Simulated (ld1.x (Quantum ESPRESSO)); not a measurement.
Plane-wave convergence, TM potential for H (Z = 1)

| Item | Value |
| --- | --- |
| Element | hydrogen |
| Generator | ld1.x (Quantum ESPRESSO) 7.5 |
| Type | norm-conserving Troullier–Martins (Kleinman–Bylander form) |
| Functional | PBE |
| Relativity | scalar-relativistic |
| Frozen core | none |
| Valence charge | 1 |
| Reference configuration | 1s1 |
| Partial waves | 1s (bound): rc 1.30 bohr; 2p channel at 0.2 Ry: rc 1.15 bohr |
| Local potential | all-electron potential smoothed inside 0.90 bohr (lloc = -1) |
| Core correction | none |

The pseudo-atom Hamiltonian at the reference potential is diagonalised in spherical Bessel functions j_l(qr) that vanish at 20 bohr, with q² up to the cutoff. All-electron valence levels (Ry): 1s -0.4772.

Question: How do the lowest levels (Ry) of each channel move with the cutoff, and are there ghosts?

Answer:

```tsv
cutoff (Ry)	s #1	p #1	p #2	d #1	d #2	f #1	Σ f·Δε (mRy)
8	-0.4256	0.0294	0.1001	0.0773	0.1847	0.1194	51.6
10	-0.4396	0.0294	0.1001	0.0773	0.1847	0.1194	37.5
12	-0.4505	0.0294	0.1000	0.0773	0.1847	0.1194	26.7
15	-0.4587	0.0294	0.1000	0.0773	0.1847	0.1194	18.5
18	-0.4671	0.0294	0.1000	0.0773	0.1847	0.1194	10.0
21	-0.4708	0.0294	0.1000	0.0773	0.1847	0.1194	6.3
25	-0.4734	0.0294	0.1000	0.0773	0.1847	0.1194	3.8
30	-0.4756	0.0294	0.1000	0.0773	0.1847	0.1194	1.6
35	-0.4766	0.0294	0.1000	0.0773	0.1847	0.1194	0.6
40	-0.4769	0.0294	0.1000	0.0773	0.1847	0.1194	0.2
45	-0.4770	0.0294	0.1000	0.0773	0.1847	0.1194	0.2
400	-0.4772	0.0294	0.1000	0.0773	0.1847	0.1194	0.0
```

Result: no extra level below or beside the all-electron valence levels (s, p, d, f tested); 10 mRy is reached at 21 Ry and 1 mRy at 35 Ry.

Timing: the run behind this took 0.34 s on one thread (processor not recorded).
